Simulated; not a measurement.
Program: an electronic-structure code.

The input (input.yaml):

```yaml
crystal:
  lattice:
    - [8.483243, 0.0, 0.0]
    - [0.0, 8.483243, 0.0]
    - [0.0, 0.0, 8.483243]
  atoms:
    - { symbol: C, position: [0.62714623, -0.08155228, 0.11494061] }
    - { symbol: C, position: [0.50577703, 0.03145419, 0.1788524] }
    - { symbol: O, position: [0.37503415, 0.06106597, 0.0792934] }
    - { symbol: H, position: [0.42170367, 0.09778221, -0.02703226] }
    - { symbol: H, position: [0.44976326, -0.012366, 0.28833741] }
    - { symbol: H, position: [0.56484579, 0.14249007, 0.21415851] }
    - { symbol: H, position: [0.7154336, -0.11037879, 0.20703348] }
    - { symbol: H, position: [0.56856493, -0.18070244, 0.06468029] }
    - { symbol: H, position: [0.68141495, -0.03647817, -0.00273573] }
    - { symbol: C, position: [0.4261971, 0.52933906, 0.17006488] }
    - { symbol: C, position: [0.31040907, 0.63034531, 0.07835211] }
    - { symbol: O, position: [0.141179, 0.61448371, 0.12625598] }
    - { symbol: H, position: [0.10299449, 0.53667256, 0.04626066] }
    - { symbol: H, position: [0.33157838, 0.75577317, 0.09956295] }
    - { symbol: H, position: [0.31884925, 0.6184383, -0.05040292] }
    - { symbol: H, position: [0.54346204, 0.56087078, 0.10894132] }
    - { symbol: H, position: [0.41732798, 0.56626487, 0.29165807] }
    - { symbol: H, position: [0.4016115, 0.39805646, 0.18743855] }
    - { symbol: C, position: [0.5692246, 0.36137875, 0.72706603] }
    - { symbol: C, position: [0.62094546, 0.27565498, 0.58151812] }
    - { symbol: O, position: [0.60221841, 0.37843667, 0.45332075] }
    - { symbol: H, position: [0.63118494, 0.33687159, 0.35551701] }
    - { symbol: H, position: [0.74232652, 0.26386579, 0.57826363] }
    - { symbol: H, position: [0.57152465, 0.15647688, 0.54441961] }
    - { symbol: H, position: [0.59627605, 0.32209234, 0.84990725] }
    - { symbol: H, position: [0.63856148, 0.47536589, 0.72826149] }
    - { symbol: H, position: [0.43953584, 0.3788947, 0.72098126] }
    - { symbol: C, position: [0.94065429, 0.52483978, 0.36506838] }
    - { symbol: O, position: [1.01149294, 0.52948353, 0.48687438] }
    - { symbol: O, position: [0.87685017, 0.52668148, 0.23793158] }
    - { symbol: C, position: [0.80875792, 0.82809703, 0.60712733] }
    - { symbol: O, position: [0.76464322, 0.74623262, 0.70762287] }
    - { symbol: O, position: [0.86085681, 0.90276608, 0.49581181] }
    - { symbol: C, position: [0.14586737, 0.19676614, 0.48737173] }
    - { symbol: O, position: [0.09618753, 0.16692881, 0.61236709] }
    - { symbol: O, position: [0.19435366, 0.22590439, 0.36222686] }
    - { symbol: C, position: [0.33814179, 0.85877965, 0.67443962] }
    - { symbol: O, position: [0.45285715, 0.93534599, 0.65417731] }
    - { symbol: O, position: [0.23583141, 0.76322006, 0.69228326] }
basis:
  ecutwfc: 420.0
kpoints:
  mp_grid: { grid: [1, 1, 1] }
hamiltonian:
  xc: pbe
  dispersion: d3bj
scf:
  occupations: { method: fermi_dirac, width: 0.05 }
  lower_state_search: "off"
  max_iter: 82
md:
  timestep: -0.5
  n_steps: 25
  ensemble: npt_langevin
  temperature: 500.0
  initial_velocities: maxwell_boltzmann
  seed: 292680
  friction: 0.05
  pressure: 0.0
  fix_cell: []
```

Run as:

```bash
$ dft run input.yaml --threads 1 --pin off --max-ram 3072MiB --backend cpu --events-out ev --progress --plain --runs-dir out
```

Problem. What does the program answer?

Solution. The input was rejected before any iteration.

```
Error: invalid value for `md.timestep`: must be finite and > 0; got -0.5 fs
```

The PBE-D3(BJ) dynamics run behind this (39 atoms in its input) lasted 0.02 s of wall time on one thread of Arm Neoverse V1. The host was shared with other jobs. The program was a development build.
